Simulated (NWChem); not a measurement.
```csv
,SMILES,formula,geometry optimised at
A,[SH][Cd][OH],CdH2SO,PBE0/def2-SVP
B,NB(N)Cl,BN2H4Cl,PBE0/def2-SVP
C,[OH][Sr][SH],SrH2SO,PBE0/def2-SVP
D,[NH2][Ga]([NH2])[Cl],GaN2H4Cl,PBE0/def2-SVP
```

Rank by lowest singlet excitation energy, lowest first, as NWChem gives it at PBE/def2-SVPD, TDA; def2 core potentials past Kr. Flexible species stand in one conformer each, which need not be the lowest.

C (2.55 eV), A (4.01 eV), D (4.63 eV), B (5.52 eV)
